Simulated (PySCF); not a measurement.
Geometry (Å), X unknown:
```csv
atom,x,y,z
X1,0.00,0.00,0.00
C2,-0.01,0.00,2.01
O3,-0.02,0.00,3.15
C4,0.01,0.00,-2.01
O5,0.02,0.01,-3.15
C6,2.01,0.01,0.01
O7,3.15,0.01,0.01
C8,-2.01,-0.01,-0.01
O9,-3.15,-0.01,-0.01
C10,-0.01,2.01,0.00
O11,-0.02,3.15,0.01
C12,0.01,-2.01,0.00
O13,0.02,-3.15,0.00
```

Total charge 0, multiplicity 1, GFN2-xTB geometry.

GIAO shieldings of the other atoms, PBE, dyall-v2z on X and pcJ-1 elsewhere, two-component X2C with screened spin–orbit coupling, gas phase (PySCF).

```
              atoms  spin-free (ppm)  with spin–orbit (ppm)
O3/O5/O7/O9/O11/O13            -65.1                  -64.6
C2/C4/C6/C8/C10/C12            -17.6                   -7.7
```

The difference holds spin–orbit coupling.

**Question.** What is X, and roughly what is its own shielding with spin–orbit coupling?

**Answer.** X is tungsten (W); σ = 8653 ppm at X1. The compound is W(CO)6 (SMILES [O+]#[C-]->[W](<-[C-]#[O+])(<-[C-]#[O+])(<-[C-]#[O+])(<-[C-]#[O+])<-[C-]#[O+]).

Run times: of two timed runs behind this (PBE/pcJ-1 W:dyall-v2z NMR shielding; inputs of 13 atoms), the shorter took 63 s of wall time and the longer 3.2 min, on 2 threads of Intel Xeon 6975P-C. The hosts were shared, so the times are rough.
